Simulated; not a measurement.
Species: Og. Configuration: [Rn] 5f14 6d10 7s2 7p6 (a chosen configuration; the ground configuration is not known). Method: scalar-relativistic Kohn-Sham, r2SCAN, spin-unpolarised, spherical densities, finite nucleus; meta-GGA in the generalised Kohn-Sham scheme; Fermi nuclear charge, rms radius 6.14 fm (estimated from 0.836 A^(1/3) + 0.57 fm); computed with a radial shooting solver on a logarithmic mesh with Libxc functionals.

Radial electron density D(r) = 4 pi r^2 rho(r):

r (bohr)  D(r) (e/bohr)
0.001096          103.0
0.001286          116.4
0.001509          130.4
0.001757          143.9
0.002062          157.7
0.002419          170.4
0.002817          180.9
0.003305          189.3
0.003879          194.2
0.004516          195.0
0.005299          191.7
0.006219          184.5
0.007298          174.8
0.008496          165.4
0.00997           158.4
0.0117            157.9
0.01362           165.9
0.01598           183.8
0.01876           208.6
0.02184           232.6
0.02562           249.6
0.03007           251.2
0.03529           236.3
0.04108           214.8
0.04821           199.4
0.05657           204.0
0.06586           226.1
0.07729           249.4
0.0907            249.4
0.1056            222.4
0.1239            187.2
0.1454            175.4
0.1706            190.5
0.1986            200.6
0.2331            177.7
0.2736            129.5
0.3185            93.78
0.3737            84.75
0.4386            88.87
0.5106            83.57
0.5992            66.08
0.7031            48.06
0.8251            36.23
0.9606            28.87
1.127             22.08
1.323             15.82
1.54              11.13
1.807             7.788
2.121             5.579
2.469             4.008
2.897             2.640
3.4               1.545
3.99             0.7723
4.645            0.3345
5.451            0.1115
6.397           0.02897
7.447          0.006239
8.739         0.0009185

D(r) has 5 maxima, at r = 0.00434, 0.0282, 0.0837, 0.195, 0.446 bohr, and minima at 0.0110, 0.0506, 0.142, 0.365 bohr, inside which lie 1.76, 10.38, 30.17, 62.69 electrons.

Time and hardware: the calculation behind this took 0.24 s on one thread of Arm Neoverse N1. The host was shared, so the time is rough.
